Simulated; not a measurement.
The numbers below are computed, except where a source is named.
The mean radii <r> (bohr) of the occupied orbitals of an atom or ion are listed with their occupations. Code: a radial shooting solver on a logarithmic mesh with Libxc functionals. Model: Dirac Kohn-Sham, exchange-only PBE, spin-unpolarised, spherical densities, finite nucleus; Fermi nuclear charge, rms radius of each element as measured or else 0.836 A^(1/3) + 0.57 fm.

| orbital | occ. | <r> |
|---|---|---|
| 1s1/2 | 2 | 0.01553 |
| 2s1/2 | 2 | 0.06382 |
| 2p1/2 | 2 | 0.05214 |
| 2p3/2 | 4 | 0.06096 |
| 3s1/2 | 2 | 0.1547 |

Name the element and its charge. Open shells, if any, fill j = l - 1/2 first.

Answer. Z = 84, polonium, charge +72: Po72+ in [Ne] 3s2. The 1s radius gives Z: for a bare nucleus <r> = (2 gamma + 1)/(2Z) with gamma = sqrt(1 - (Z/c)^2), 0.01536 bohr for Z = 84, and screening makes it slightly larger (0.01553 here). The occupations add up to 12, and the charge is Z minus that.

The calculation behind this needed 0.03 s on one thread (processor not recorded).
